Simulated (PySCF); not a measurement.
# Electronic absorption of Al(NHMe2)F3

Species: Al(NHMe2)F3, C₂H₇AlF₃N.
Bonds: Al1–N2, Al1–F12, Al1–F13, Al1–F14, N2–C3, N2–C4. Hydrogens: H5 on N2; H6, H7, H8 on C3; H9, H10, H11 on C4.

Computed, not measured: PySCF, TDDFT B3LYP/def2-SVPD, vertical, gas phase, core orbitals frozen in the response. Geometry: PBE0-D3(BJ)/def2-SVP; no solvent, vibrations or thermal averaging.

Task: What does the calculation give for the low-lying excited states?

Result: 

```
state  E (eV)  λ (nm)  ν̃ (cm⁻¹)       f  |μ| (D)  symmetry  main configurations (H = HOMO, L = LUMO)
   S1    8.01   154.9      64580  0.0022     0.27        A′                                 H→L (98%)
   S2    8.69   142.7      70080  0.0000     0.03         –                               H-1→L (95%)
   S3    9.01   137.7      72640  0.0028     0.28        A″                               H-2→L (95%)
   S4    9.08   136.6      73210  0.0028     0.29        A′                               H-3→L (92%)
   S5    9.20   134.7      74210   0.184     2.30        A′                  H→L+1 (85%), H→L+2 (10%)
   S6    9.24   134.2      74530  0.0069     0.44        A′                               H→L+2 (86%)
   S7    9.34   132.7      75340   0.039     1.04        A′                               H-4→L (94%)
   S8    9.37   132.4      75550   0.035     0.99        A″                               H-5→L (90%)
   S9    9.46   131.0      76340  0.0024     0.26        A″                               H→L+3 (94%)
  S10    9.60   129.2      77410   0.057     1.26        A′                               H-6→L (92%)
  S11    9.67   128.3      77970  0.0011     0.17         –              H-1→L+1 (69%), H-1→L+2 (23%)
  S12    9.89   125.4      79760   0.027     0.84        A″                               H-7→L (90%)
  S13    9.96   124.5      80290  0.0003     0.08         –              H-1→L+2 (66%), H-1→L+1 (21%)
  S14   10.00   124.0      80630  0.0086     0.48        A′                  H-8→L (53%), H→L+4 (31%)
  S15   10.03   123.6      80900  0.0028     0.27        A′                  H→L+4 (65%), H-8→L (24%)
```

Triplets, Tamm–Dancoff:

| state | E (eV) | λ (nm) | main configurations (H = HOMO, L = LUMO) |
| --- | --- | --- | --- |
| T1 | 7.77 | 159.6 | H→L (94%) |
| T2 | 8.60 | 144.2 | H-1→L (91%) |
| T3 | 8.91 | 139.2 | H-2→L (91%) |
| T4 | 8.96 | 138.4 | H→L+1 (48%), H-3→L (31%), H→L+2 (12%) |

The lowest singlet comes at 155 nm (772 kJ/mol) in the vacuum ultraviolet; it is very weak; its leading configuration is HOMO→LUMO (98%). The most intense listed level is S5 at 9.20 eV (135 nm, f = 0.184), 1.19 eV above S1. Löwdin shares by element: HOMO nitrogen 38%, carbon 17%, fluorine 7% or more (atoms not listed hold the other 37%); LUMO aluminium 30%, carbon 21%, hydrogen 16% or more (atoms not listed hold the other 33%). The listed states span 2.02 eV, and the widest gap between neighbours is 0.68 eV (S1 to S2). Of the 15 states listed, 5 reach f = 0.01 and 2 stay under 0.0005. The oscillator strengths of these states sum to 0.371; summed over the whole spectrum of an exact calculation they would give the number of electrons, 66 (Thomas–Reiche–Kuhn). No computed singlet lies in the visible range (380 to 750 nm); the lowest, at 155 nm, stands 4.74 eV above its violet end (3.26 eV). All these states lie below the vertical ionisation energy of 11.88 eV (ΔSCF). Symmetry labels in Cs follow from the direction of the transition dipole and are given only for states with f of 0.002 or more. Only the lowest 15 singlets were computed, as vertical energies without vibronic structure.

The TDDFT B3LYP/def2-SVPD run behind this (14 atoms in its input) took 5.5 min of wall time on one thread of Intel Xeon at 2.7 GHz, with a peak memory of 1 GiB. The host was shared with other jobs, which can slow a run.
